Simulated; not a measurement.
Results of a calculation; reference values are marked as such.
S IV, 13 electrons, occupied as [Ne] 3s2 3p0.5 4f0.5 (fractional occupations, a model configuration). Code: a radial shooting solver on a logarithmic mesh with Libxc functionals. Model: scalar-relativistic Kohn-Sham, exchange-only LDA, spin-polarised, spherical densities, point nucleus; open shells are filled with parallel spins first.

Normalised radial functions P(r) = r R(r), r in bohr:

| r | 2s down |
|---|---|
| 0.003585 | 0.1185 |
| 0.004705 | 0.1525 |
| 0.006176 | 0.1951 |
| 0.008042 | 0.2459 |
| 0.01056 | 0.3090 |
| 0.01385 | 0.3831 |
| 0.01819 | 0.4663 |
| 0.02387 | 0.5537 |
| 0.03108 | 0.6329 |
| 0.0408 | 0.6922 |
| 0.05355 | 0.7038 |
| 0.07029 | 0.6353 |
| 0.09226 | 0.4525 |
| 0.1201 | 0.1447 |
| 0.1577 | -0.2970 |
| 0.207 | -0.8017 |
| 0.2717 | -1.2478 |
| 0.3566 | -1.4897 |
| 0.4643 | -1.4398 |
| 0.6095 | -1.1219 |
| 0.8 | -0.6841 |
| 1.05 | -0.3110 |
| 1.378 | -0.0982 |
| 1.809 | -0.0195 |
| 2.356 | -0.0023 |
| 3.092 | -0.0001 |
| 4.059 | 0.0000 |
| 5.327 | 0.0000 |
| 6.993 | 0.0000 |
| 9.106 | 0.0000 |
| 11.95 | 0.0000 |
| 15.69 | 0.0000 |

2s down: eigenvalue -255.53 eV, 1 radial node at r = 0.132 bohr, <r> = 0.480 bohr, 90 % of the charge inside 0.752 bohr.

Time and hardware: the run behind this needed 0.16 s of wall time on one thread of Intel Xeon Platinum 8259CL. The host was shared, so the time is rough.
